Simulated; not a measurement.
The numbers below are computed, except where a source is named.
Species: Li2+. Configuration: 1s1.

Level of theory: scalar-relativistic Kohn-Sham, PBEsol, spin-unpolarised, spherical densities, finite nucleus; Fermi nuclear charge, rms radius 2.444 fm; without spin polarisation the odd electron is poorly described (a radial shooting solver on a logarithmic mesh with Libxc functionals).

Energy parts (Ry):
total: -8.61974
kinetic: 8.58188
electron-nucleus: -17.57559
Hartree: 1.81978
exchange-correlation: -1.44581

Orbitals (lengths in bohr, moments of r in powers of bohr):
\begin{tabular}{lrrrr}
orbital & occ. & eigenvalue (Ry) & <1/r> & <r^4> \\ \hline
1s & 1 & -7.20917 & 2.929 & 0.3318 \\
\end{tabular}

The highest occupied level is 1s at -98.086 eV. The density falls to 0.001 e/bohr^3 at r = 1.56 bohr. The electron density at the nucleus is 8.286 e/bohr^3 (large components only).

Run on one thread of a shared host, so times are rough (Intel(R) Xeon(R) Platinum 8488C): 0.03 s of CPU time, 0.03 s wall, 15 iterations on 2189 mesh points.
